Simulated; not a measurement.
The same substitution along the group B, Al, In.

Isolated molecules relaxed with PBE0-D4/def2-TZVP; ΔE leaves out vibrations. CCSD(T)/CBS adds triple-zeta CCSD(T) − MP2 to the extrapolated MP2 energy (def2 sets, frozen cores). This one scheme is used for every species. DFT in def2-TZVPP. def2 core potentials past Kr. For In outer-core shells are correlated without core-valence functions, which leaves a few kJ/mol of doubt a bond. One conformer a species, not always the lowest.

```csv
reaction,CCSD(T)/CBS(def2) (eV)
`COB(O)O[SiH3]` + `O=C(O)C(F)(F)F` → `COC(=O)C(F)(F)F` + `OB(O)O[SiH3]`,?
`C[O][Al]([OH])[O][SiH3]` + `O=C(O)C(F)(F)F` → `COC(=O)C(F)(F)F` + `[OH][Al]([OH])[O][SiH3]`,-0.27
`C[O][In]([OH])[O][SiH3]` + `O=C(O)C(F)(F)F` → `COC(=O)C(F)(F)F` + `[OH][In]([OH])[O][SiH3]`,-0.27
```

Question: Fill in the missing values. (An estimate is asked.)

Answer: The calculation gave: `COB(O)O[SiH3]` + `O=C(O)C(F)(F)F` → `COC(=O)C(F)(F)F` + `OB(O)O[SiH3]`: -0.32 eV.

Largest T1 diagnostic: 0.016, for `[OH][In]([OH])[O][SiH3]`.

Wall times of runs on species here: PBE0-D4/def2-TZVP vibrational analysis (5 runs), 93 s to 2.9 min each. They ran on 2 to 4 threads of various AMD EPYC and Arm Neoverse processors, plus one NVIDIA H100 GPU for 2 of the runs. Shared hosts and GPUs; development build.
